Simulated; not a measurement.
Results of a calculation; reference values are marked as such.
The nuclear charge of neutral hassium is varied continuously with 108 electrons held in [Rn] 5f14 6d6 7s2. Code: a radial shooting solver on a logarithmic mesh with Libxc functionals. Model: Dirac Kohn-Sham, PBE, spin-unpolarised, spherical densities, finite nucleus; open shells fill j = l - 1/2 first; Fermi nuclear charge, rms radius 5.97 fm (estimated from 0.836 A^(1/3) + 0.57 fm). By the Hellmann-Feynman theorem dE/dZ = E(electron-nucleus)/Z, the electronic potential at the nucleus (averaged over a nucleus of fixed radius).

Z,E (hartree),E(electron-nucleus)/Z (hartree),HOMO,e(HOMO) (eV),<r> HOMO (bohr)
107.8,-42645.9553,-1074.81,6d5/2,-2.485,2.288
107.9,-42753.5434,-1076.95,6d5/2,-3.308,2.247
108,-42861.3456,-1079.09,6d5/2,-4.160,2.210
108.1,-42969.3624,-1081.24,6d5/2,-5.038,2.176
108.2,-43077.5941,-1083.39,6d5/2,-5.942,2.145
108.3,-43186.0413,-1085.55,6d5/2,-6.870,2.115
108.4,-43294.7045,-1087.71,6d5/2,-7.821,2.088
108.5,-43403.5842,-1089.88,6d5/2,-8.795,2.062
108.6,-43512.6808,-1092.05,6d5/2,-9.790,2.037
108.7,-43621.9949,-1094.23,6d5/2,-10.805,2.014
108.8,-43731.5270,-1096.41,6d5/2,-11.841,1.992
108.9,-43841.2776,-1098.60,6d5/2,-12.897,1.971
109,-43951.2472,-1100.79,6d5/2,-13.971,1.950

The central difference of E at Z = 108 is -1079.095 hartree, to compare with the third column; the second derivative is -21.5 hartree.

Timing: 13 timed runs behind this took 0.3 to 0.51 s of wall time each (median 0.31 s), on one thread (processor not recorded).
